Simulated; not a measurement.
Species: Bh XXV. Configuration: [Xe] 4f14 5d10 5f(5/2: 4, 7/2: 0) 6s1 (not the ground configuration). Method: Dirac Kohn-Sham, BLYP, spin-unpolarised, spherical densities, finite nucleus; Fermi nuclear charge, rms radius 5.97 fm (estimated from 0.836 A^(1/3) + 0.57 fm); computed with a radial shooting solver on a logarithmic mesh with Libxc functionals.

Unscreened Slater integrals over Kohn-Sham orbitals (hartree). Large and small components are both included. Empty in this configuration: 5f7/2.

| integral | value |
|---|---|
| F0(5f5/2,5f5/2) | 1.3416 |
| F2(5f5/2,5f5/2) | 0.69774 |
| F4(5f5/2,5f5/2) | 0.47428 |
| F0(5f5/2,6s1/2) | 1.1219 |
| G3(5f5/2,6s1/2) | 0.25413 |
| F0(5f5/2,5d5/2) | 1.3932 |
| F2(5f5/2,5d5/2) | 0.72503 |
| F4(5f5/2,5d5/2) | 0.49410 |
| G1(5f5/2,5d5/2) | 0.89799 |
| G3(5f5/2,5d5/2) | 0.57588 |
| G5(5f5/2,5d5/2) | 0.41996 |
| F0(5f5/2,5d3/2) | 1.4134 |
| F2(5f5/2,5d3/2) | 0.73057 |
| G1(5f5/2,5d3/2) | 0.90703 |
| G3(5f5/2,5d3/2) | 0.57870 |
| F0(5f5/2,5f7/2) | 1.3325 |
| F2(5f5/2,5f7/2) | 0.69331 |
| F4(5f5/2,5f7/2) | 0.47131 |
| G2(5f5/2,5f7/2) | 0.69109 |
| G4(5f5/2,5f7/2) | 0.47003 |
| G6(5f5/2,5f7/2) | 0.35359 |
| F0(6s1/2,6s1/2) | 1.0090 |
| F0(6s1/2,5d5/2) | 1.1482 |
| G2(6s1/2,5d5/2) | 0.21626 |
| F0(6s1/2,5d3/2) | 1.1577 |
| G2(6s1/2,5d3/2) | 0.19270 |
| F0(6s1/2,5f7/2) | 1.1174 |
| G3(6s1/2,5f7/2) | 0.26232 |
| F0(5d5/2,5d5/2) | 1.4542 |
| F2(5d5/2,5d5/2) | 0.77025 |
| F4(5d5/2,5d5/2) | 0.53171 |
| F0(5d5/2,5d3/2) | 1.4776 |
| F2(5d5/2,5d3/2) | 0.78050 |
| G2(5d5/2,5d3/2) | 0.77578 |
| G4(5d5/2,5d3/2) | 0.53576 |
| F0(5d5/2,5f7/2) | 1.3828 |
| F2(5d5/2,5f7/2) | 0.71867 |
| F4(5d5/2,5f7/2) | 0.48941 |
| G1(5d5/2,5f7/2) | 0.89193 |
| G3(5d5/2,5f7/2) | 0.57114 |
| G5(5d5/2,5f7/2) | 0.41637 |
| F0(5d3/2,5d3/2) | 1.5027 |
| F2(5d3/2,5d3/2) | 0.79415 |
| F0(5d3/2,5f7/2) | 1.4024 |
| F2(5d3/2,5f7/2) | 0.72305 |
| G3(5d3/2,5f7/2) | 0.56980 |
| G5(5d3/2,5f7/2) | 0.41487 |
| F0(5f7/2,5f7/2) | 1.3236 |
| F2(5f7/2,5f7/2) | 0.68935 |
| F4(5f7/2,5f7/2) | 0.46880 |
| F6(5f7/2,5f7/2) | 0.35270 |

The calculation behind this took 0.13 s (wall time) on one thread (processor not recorded).
